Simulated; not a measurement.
A structure relaxed at PBE0-D4/def2-TZVP, charge 0, multiplicity 1:

Cartesian coordinates in Å:
```
B 1.4698 -0.3222 0.5829
C 0.0570 0.1288 0.4044
C -0.4083 1.5565 0.4225
Si 0.3988 -0.9246 -1.3374
C -0.9046 -0.9108 -0.0250
N -2.0465 -1.3255 0.3044
H 1.6953 -1.5071 0.5793
H 2.3563 0.4575 0.7647
H -1.0412 1.7048 1.3039
H 0.4328 2.2462 0.4880
H -1.0176 1.8100 -0.4497
H 0.0812 -0.0301 -2.4742
H 1.3019 -2.0269 -1.7188
H -2.3749 -0.8568 1.1550
```

Question: Give its formula and SMILES.

Answer: C3H8BNSi, `BC1(C)[SiH2]C1=N`.

Question: Point group (tolerance 0.08 Å, 0.16 Å for H)?

Answer: C1.

Question: Summarise the bond lengths by kind.

Answer: 1 × B–C 1.494 Å; 2 × B–H 1.195 to 1.206 Å; 2 × C–C 1.480 to 1.502 Å; 2 × C–Si 1.850 to 2.064 Å; 3 × C–H 1.090 to 1.095 Å; 2 × H–Si 1.475 to 1.481 Å; 1 × C–N 1.259 Å; 1 × H–N 1.025 Å.

Results of the Gaussian-basis code of the program.

Wall time of a run on this molecule (14 atoms): PBE0-D4/def2-TZVP relaxation, 89 s. It ran on 4 threads of Intel Xeon Platinum 8375C. The host was shared, and the program was a development build.
